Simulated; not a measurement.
Reactions of AlH4NOSi (`O[SiH]1[NH][AlH]1`).

Gas-phase electronic energies from the program, PBE0-D4/def2-TZVP geometries. CCSD(T)/CBS adds triple-zeta CCSD(T) − MP2 to the extrapolated MP2 energy (def2 sets, frozen cores). This one scheme is used for every species, atoms too. Functionals use def2-TZVPP. B3LYP here is the variant with VWN-RPA as its local correlation; programs differ in this. No spin–orbit coupling; open shells (•) take unrestricted orbitals. Spin–orbit coupling would lower the free atoms: a little for Al, O, Si. Bonds to Br, Ge, Se are less sure, by a few kJ/mol each and by 10 to 20 or more in all where they break to atoms, as the def2 sets lack core-valence functions. Scalar relativity is left out up to krypton. One conformer a species, not always the lowest. Close contacts that the SMILES don't draw, and that count in the energies: Cl···B 2.08 Å in `BC(C)(F)Cl`; O···B 1.81 Å in `BC(O)(F)Cl`.

```csv
reaction,PBE-D4 (kJ/mol),B3LYP-D4 (kJ/mol),ωB97X-V (kJ/mol)
`O[SiH]1[NH][AlH]1` + `BC(C)(F)Cl` → `C[SiH]1[NH][AlH]1` + `BC(O)(F)Cl`,150,160,149
`O[SiH]1[NH][AlH]1` + H₂Se → `[SeH][SiH]1[NH][AlH]1` + H₂O,15,27,29
`O[SiH]1[NH][AlH]1` + CH₄ → `C[SiH]1[NH][AlH]1` + H₂O,101,111,109
`O[SiH]1[NH][AlH]1` + H₂ → `[NH]1[AlH][SiH2]1` + H₂O,79,84,81
`O[SiH]1[NH][AlH]1` → Al• + 4 H• + N• + O• + Si•,2669,2625,2653
`O[SiH]1[NH][AlH]1` + `[CH3][Ge][Br]` → `Br[SiH]1[NH][AlH]1` + `[CH3][Ge][OH]`,40,47,41
`O[SiH]1[NH][AlH]1` + HBr → `Br[SiH]1[NH][AlH]1` + H₂O,-15,-8,-7
`O[SiH]1[NH][AlH]1` + `NC=[Se]` → `[NH]1[AlH][SiH2]1` + `NC(O)=[Se]`,97,106,97
`O[SiH]1[NH][AlH]1` + `C=C(F)CS` → `O[Si]1(CS)[NH][AlH]1` + `C=CF`,-27,-26,-24
```

Task: Give the CCSD(T)/CBS values in the same order. (Estimate.)

Result: Computed: 161, 20, 105, 81, 2647, 43, -13, 113, -27 kJ/mol.

Largest T1 diagnostic: 0.018, for Al•.

Wall times of runs on species here (2 to 12 atoms): PBE-D4/def2-TZVPP single point (19 runs), 0.1 to 5.5 s each on 2 to 4 threads, plus one NVIDIA H100 GPU for one of the runs; PBE0-D4/def2-TZVP vibrational analysis (18 runs), 0.15 s to 2.6 min each on 2 to 4 threads. They ran on various AMD EPYC, Arm Neoverse and Intel Xeon processors (where recorded). Some hosts and some GPUs were shared, so the times are rough. The program was a development build.
